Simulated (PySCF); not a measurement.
A series of related molecules.

All values: wB97X-D/def2-SVPD (PySCF) at PBE0-D3(BJ)/def2-SVP geometries, gas phase, one conformer each. Core orbitals are frozen in the response; Δα² is half the sum of the squared differences of the principal polarisabilities.

Task: Rank by dipole moment, highest first.
A. `C[SiH2]C#N`
B. `[CH3:1][SiH2:2][CH:3]1[CH2:4][CH2:5][CH2:6]1` with C1–Si2–C3–C4 168°, Si2–C3–C4–C5 -101°, C3–C4–C5–C6 -16°, C4–C5–C6–C3 16°, Si2–C3–C6–C5 101°
C. `[CH3:1][SiH2:2][O:3][CH:4]([CH3:5])[CH3:6]` with C1–Si2–O3–C4 -172°, Si2–O3–C4–C5 -85°
D. `[CH3:1][SiH2:2][O:3][CH:4]=[O:5]` with C1–Si2–O3–C4 179°, Si2–O3–C4–O5 0°
E. `[CH3:1][SiH2:2][S:3][CH3:4]` with C1–Si2–S3–C4 -179°
F. `[CH3:1][SiH2:2][S:3][SiH3:4]` with C1–Si2–S3–Si4 180°

Result: A (4.06 D), D (2.62 D), F (1.17 D), E (1.02 D), B (0.82 D), C (0.38 D).

Task: Rank by HOMO energy, lowest first.
A. `C[SiH2]OC=O`
B. `C[SiH2]S[SiH3]`
C. `C[SiH2]C1CCC1`
D. `C[SiH2]SC`
E. `C[SiH2]C#N`

Result: E (-11.44 eV), A (-10.40 eV), C (-9.65 eV), B (-9.15 eV), D (-8.62 eV).

Task: Rank by vertical ionisation energy (ΔSCF), lowest first.
A. `CN[SiH2]C`
B. `C[SiH2]OC(C)C`
C. `C[SiH2]N[SiH3]`
D. `C[SiH2]C#N`
E. `C1C([SiH2]C)CC1`
F. `C[SiH2]SC`

Result: A (8.82 eV), F (8.98 eV), C (9.37 eV), E (9.78 eV), B (9.91 eV), D (11.86 eV).

All values together:

```json
{"SMILES": "C[SiH2]SC", "formula": "C2H8SSi", "μ (D)": "1.02", "HOMO (eV)": "-8.62", "LUMO (eV)": "1.71", "α (Å³)": "11.07", "Δα (Å³)": "3.63", "electrons": "50", "α per electron (Å³)": "0.221", "ΔSCF removal energy (eV)": "8.98"}
{"SMILES": "C[SiH2]OC(C)C", "formula": "C4H12OSi", "μ (D)": "0.38", "HOMO (eV)": "-9.74", "LUMO (eV)": "2.29", "α (Å³)": "12.00", "Δα (Å³)": "2.49", "electrons": "58", "α per electron (Å³)": "0.207", "ΔSCF removal energy (eV)": "9.91"}
{"SMILES": "C[SiH2]C1CCC1", "formula": "C5H12Si", "μ (D)": "0.82", "HOMO (eV)": "-9.65", "LUMO (eV)": "2.23", "α (Å³)": "12.58", "Δα (Å³)": "2.67", "electrons": "56", "α per electron (Å³)": "0.225", "ΔSCF removal energy (eV)": "9.78"}
{"SMILES": "C[SiH2]OC=O", "formula": "C2H6O2Si", "μ (D)": "2.62", "HOMO (eV)": "-10.40", "LUMO (eV)": "1.68", "α (Å³)": "8.49", "Δα (Å³)": "2.68", "electrons": "48", "α per electron (Å³)": "0.177", "ΔSCF removal energy (eV)": "10.96"}
{"SMILES": "C[SiH2]S[SiH3]", "formula": "CH8SSi2", "μ (D)": "1.17", "HOMO (eV)": "-9.15", "LUMO (eV)": "1.60", "α (Å³)": "13.27", "Δα (Å³)": "4.90", "electrons": "58", "α per electron (Å³)": "0.229", "ΔSCF removal energy (eV)": "9.41"}
{"SMILES": "CN[SiH2]C", "formula": "C2H9NSi", "μ (D)": "0.82", "HOMO (eV)": "-8.53", "LUMO (eV)": "2.21", "α (Å³)": "9.15", "Δα (Å³)": "1.47", "electrons": "42", "α per electron (Å³)": "0.218", "ΔSCF removal energy (eV)": "8.82"}
{"SMILES": "C[SiH2]C#N", "formula": "C2H5NSi", "μ (D)": "4.06", "HOMO (eV)": "-11.44", "LUMO (eV)": "1.17", "α (Å³)": "8.07", "Δα (Å³)": "2.63", "electrons": "38", "α per electron (Å³)": "0.212", "ΔSCF removal energy (eV)": "11.86"}
{"SMILES": "C[SiH2]N[SiH3]", "formula": "CH9NSi2", "μ (D)": "1.21", "HOMO (eV)": "-9.19", "LUMO (eV)": "1.78", "α (Å³)": "11.15", "Δα (Å³)": "2.77", "electrons": "50", "α per electron (Å³)": "0.223", "ΔSCF removal energy (eV)": "9.37"}
```

Conformers: `[CH3:1][SiH2:2][S:3][CH3:4]` with C1–Si2–S3–C4 -179°; `[CH3:1][SiH2:2][O:3][CH:4]([CH3:5])[CH3:6]` with C1–Si2–O3–C4 -172°, Si2–O3–C4–C5 -85°; `[CH3:1][SiH2:2][CH:3]1[CH2:4][CH2:5][CH2:6]1` with C1–Si2–C3–C4 168°, Si2–C3–C4–C5 -101°, C3–C4–C5–C6 -16°, C4–C5–C6–C3 16°, Si2–C3–C6–C5 101°; `[CH3:1][SiH2:2][O:3][CH:4]=[O:5]` with C1–Si2–O3–C4 179°, Si2–O3–C4–O5 0°; `[CH3:1][SiH2:2][S:3][SiH3:4]` with C1–Si2–S3–Si4 180°; `[CH3:1][NH:2][SiH2:3][CH3:4]` with C1–N2–Si3–C4 -62°; `[CH3:1][SiH2:2][NH:3][SiH3:4]` with C1–Si2–N3–Si4 -119°.

Task: By how much does the ΔSCF value exceed −ε(HOMO) over the species that have both?

Result: By 0.14 to 0.56 eV, 0.30 eV on average, over 8 species.

Cost: 8 timed runs behind this (TDDFT wB97X-D/def2-SVPD; inputs of 9 to 18 atoms) took 27 s to 3.8 min of wall time each (median 64 s), on one thread (processor not recorded).
